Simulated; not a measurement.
Molecule: Ga2 (charge 0, triplet). 
Coordinates optimised at B3LYP-D3(BJ)/def2-TZVP:
```xyz
2

Ga     0.0000     0.0000    -1.3696
Ga     0.0000     0.0000     1.3696
```
Charge 0, spin multiplicity 3.

Basis-set convergence of Hartree-Fock and MP2 correlation energies (hartree) with the program. Cores are frozen in MP2, double hybrids, RPA and coupled cluster. Open shells: UHF or UKS. Spin-orbit coupling is left out. Frozen are the shells of the preceding noble gas and the d and f shells that filled before the atom's block. Non-relativistic.

```
basis    functions        E(HF)  E(corr, MP2)
-------  ---------  -----------  ------------
cc-pVDZ         54  -3846.41047      -0.07302
cc-pVTZ         86  -3846.55083      -0.08447
cc-pVQZ        136  -3846.55550      -0.09076
cc-pV5Z        208  -3846.55594      -0.09321
```

Question: Extrapolate the correlation energy of the two largest sets (X = 4 and 5) as X^-3.

Answer: E(corr) = (125·(-0.09321) - 64·(-0.09076))/61 = -0.0958 Eh, an estimate of the basis-set limit. The largest set recovers 97.3 % of it.
